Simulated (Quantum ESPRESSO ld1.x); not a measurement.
Species: Es IV. Configuration: [Rn] 5f10 (the NIST ground configuration). Calculated with ld1.x of Quantum ESPRESSO 7.5: scalar-relativistic Kohn-Sham, LDA (Slater exchange, Perdew-Wang correlation), spin-polarised, spherical densities, point nucleus, Perdew-Zunger self-interaction correction; open shells are filled with parallel spins first.

Unscreened Slater integrals over Kohn-Sham orbitals (eV). They are taken over the spin-up orbitals.

F0(5f,5f): 22.886
F2(5f,5f): 11.356
F4(5f,5f): 7.4163
F6(5f,5f): 5.4462
F0(5f,6p): 17.781
F2(5f,6p): 7.7303
G2(5f,6p): 4.8980
G4(5f,6p): 3.6449
F0(5f,6s): 20.667
G3(5f,6s): 6.3559
F0(6p,6p): 15.598
F2(6p,6p): 8.5200
F0(6p,6s): 17.111
G1(6p,6s): 10.449
F0(6s,6s): 19.417

Derived for the open shells (J is the average intra-shell exchange parameter used in DFT+U). 5f: F4/F2 = 0.653, F6/F2 = 0.480, J = (286 F2 + 195 F4 + 250 F6)/6435 = 0.9410 eV.

Cost: the run behind this took 3.9 s on one thread (processor not recorded).
